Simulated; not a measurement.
The dubnium ion Db4+, 101 electrons, occupied as [Rn] 5f14 6f1 (not the ground configuration).

Calculated with a radial shooting solver on a logarithmic mesh with Libxc functionals: scalar-relativistic Kohn-Sham, PBE, spin-polarised, spherical densities, point nucleus; open shells are filled with parallel spins first (spin-orbit coupling, left out, can overturn this in heavy ions).

Energy parts (eV):
total: -1075280.99
kinetic: 1366694.72
electron-nucleus: -2811586.50
Hartree: 386015.86
exchange-correlation: -16405.06

Orbitals (lengths in bohr, moments of r in powers of bohr):
| orbital | occ. | eigenvalue (eV) | <r> |
|---|---|---|---|
| 1s down | 1 | -162422.4 | 0.01100 |
| 1s up | 1 | -162422.4 | 0.01100 |
| 2s down | 1 | -32092.43 | 0.04617 |
| 2s up | 1 | -32092.43 | 0.04617 |
| 2p down | 3 | -25044.18 | 0.04521 |
| 2p up | 3 | -25044.18 | 0.04521 |
| 3s up | 1 | -8465.500 | 0.1199 |
| 3s down | 1 | -8465.494 | 0.1199 |
| 3p up | 3 | -6567.905 | 0.1279 |
| 3p down | 3 | -6567.898 | 0.1279 |
| 3d up | 5 | -5277.563 | 0.1173 |
| 3d down | 5 | -5277.558 | 0.1173 |
| 4s up | 1 | -2354.210 | 0.2566 |
| 4s down | 1 | -2354.206 | 0.2566 |
| 4p up | 3 | -1739.584 | 0.2835 |
| 4p down | 3 | -1739.582 | 0.2835 |
| 4d up | 5 | -1247.756 | 0.2927 |
| 4d down | 5 | -1247.753 | 0.2927 |
| 4f up | 7 | -766.8050 | 0.2806 |
| 4f down | 7 | -766.7996 | 0.2806 |
| 5s up | 1 | -598.6330 | 0.5143 |
| 5s down | 1 | -598.6175 | 0.5143 |
| 5p up | 3 | -398.9152 | 0.5895 |
| 5p down | 3 | -398.8976 | 0.5895 |
| 5d up | 5 | -226.1824 | 0.6747 |
| 5d down | 5 | -226.1662 | 0.6747 |
| 6s up | 1 | -129.1740 | 1.100 |
| 6s down | 1 | -129.1425 | 1.100 |
| 6p up | 3 | -80.5701 | 1.373 |
| 6p down | 3 | -80.4452 | 1.370 |
| 5f up | 7 | -68.2912 | 0.8883 |
| 5f down | 7 | -68.2618 | 0.8875 |
| 6f up | 1 | -19.0680 | 3.515 |

The highest occupied level is 6f up at -19.068 eV. Spin moment in Bohr magnetons: 1. The density falls to 0.001 e/bohr^3 at r = 4.29 bohr.

The calculation behind this took 0.52 s of wall time on one thread (processor not recorded).
